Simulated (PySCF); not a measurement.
Species: C6H9F.
Geometry (PBE0-D3(BJ)/def2-SVP, Å), atoms numbered from 1 in this order:
```
atom  x, y, z in Å
C1    -1.730    0.671    0.696
C2    -1.230   -0.727    0.372
C3    -0.188   -0.768   -0.739
F4     0.025   -2.081   -1.100
C5     1.098   -0.149   -0.368
C6     2.382   -0.229   -0.197
C7     1.781    1.123    0.042
H8    -2.521    0.633    1.459
H9    -0.926    1.315    1.080
H10   -2.153    1.163   -0.195
H11   -2.063   -1.367    0.040
H12   -0.798   -1.207    1.265
H13   -0.584   -0.236   -1.626
H14    3.294   -0.818   -0.215
H15    1.924    1.929   -0.697
H16    1.664    1.500    1.071
```

All values: PBE0/pcSseg-1 (PySCF, non-relativistic), on one gas-phase PBE0-D3(BJ)/def2-SVP geometry that isn't relaxed in the solvent. The solvent is an IEF-PCM continuum (Bondi radii, 1.10 Å for H, scaled by 1.2). Only the electrostatic response of the medium enters.

```
run  E − E(gas) (kcal/mol)  HOMO (eV)  HOMO–LUMO gap (eV)  dipole (D)
gas                   0.00      -7.10                7.22        1.43
  P                  -2.28      -7.06                7.24        1.70
  Q                  -3.12      -7.05                7.25        1.82
```

Problem. The runs were made in chloroform and methanol. Which run belongs to which solvent?

Solution. P = chloroform, Q = methanol. The dielectric constants are 4.711 (chloroform), 32.61 (methanol), and the energy falls further as ε rises. In this model the ground state sees the solvent through ε alone.

Problem. How constant is the ratio of the lowering to (ε − 1)/(2ε + 1)?

Solution. 
| solvent | (ε − 1)/(2ε + 1) | E − E(gas) (kcal/mol) | ratio (kcal/mol) | polarisation term (kcal/mol) |
| --- | --- | --- | --- | --- |
| chloroform | 0.356 | -2.28 | -6.4 | -2.46 |
| methanol | 0.477 | -3.12 | -6.5 | -3.48 |

The ratio changes by +2.1 % in size from chloroform to methanol. The polarisation term is half the interaction of the solute with the induced surface charges.

Timing: 3 timed runs behind this (PBE0/pcSseg-1 NMR shielding; inputs of 16 atoms) needed 28 to 31 s of wall time each, on one thread (processor not recorded).
